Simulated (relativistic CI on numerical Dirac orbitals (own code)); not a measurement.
Radial parameters of Es⁴⁰⁺

Computed by Dirac-Coulomb-Breit CI, separate exchange-only KLI orbitals for each configuration, model QED (radiative potential, 1s self-energy scaled to tabulated hydrogen-like ionisation energies), unscaled Slater integrals (own radial code, finite nucleus).

Slater integrals F^k, G^k are unscaled and averaged over j, outside the closed core [Ar] 3d10; ζ comes from projecting the Hamiltonian with its Breit term on Σ l·s of the shell.

- 4s2 4p6 4d10 4f13: ζ(4f) = 42015 cm⁻¹; <r>(4f) = 0.2934, <r^2>(4f) = 0.09869 (bohr units).
- 4s2 4p6 4d9 4f14: ζ(4d) = 214750 cm⁻¹; <r>(4d) = 0.3092, <r^2>(4d) = 0.1096 (bohr units).
- 4s2 4p6 4d10 4f12 5s: F^2(4f,4f) = 359870, F^4(4f,4f) = 234670, F^6(4f,4f) = 171640, ζ(4f) = 42657, G^3(4f,5s) = 51074 cm⁻¹; <r>(4f) = 0.2917, <r^2>(4f) = 0.09752, <r>(5s) = 0.519, <r^2>(5s) = 0.3007 (bohr units).

Averages of the first 10 configurations, taken without configuration mixing, which lowers the lowest level and can move excited configurations by several eV; other configurations of the list can lie among them:

```
          Configuration  Parity  States  Average energy above the lowest level (eV)
      4s2 4p6 4d10 4f13     odd      14                                         7.9
       4s2 4p6 4d9 4f14    even      10                                       442.2
   4s2 4p6 4d10 4f12 5s    even     182                                       284.2
  4s2 4p6 4d10 4f11 5s2     odd     364                                       575.1
   4s2 4p6 4d10 4f12 5p     odd     546                                       453.7
      4s2 4p5 4d10 4f14     odd       6                                       907.5
4s2 4p6 4d10 4f11 5s 5p    even    4368                                       740.6
   4s2 4p6 4d10 4f12 5d    even     910                                       640.5
  4s2 4p6 4d10 4f11 5p2     odd    5460                                       914.5
4s2 4p6 4d10 4f11 5s 5d     odd    7280                                       930.9
```

The calculation behind this took 2.3 s of wall time on one thread (processor not recorded).
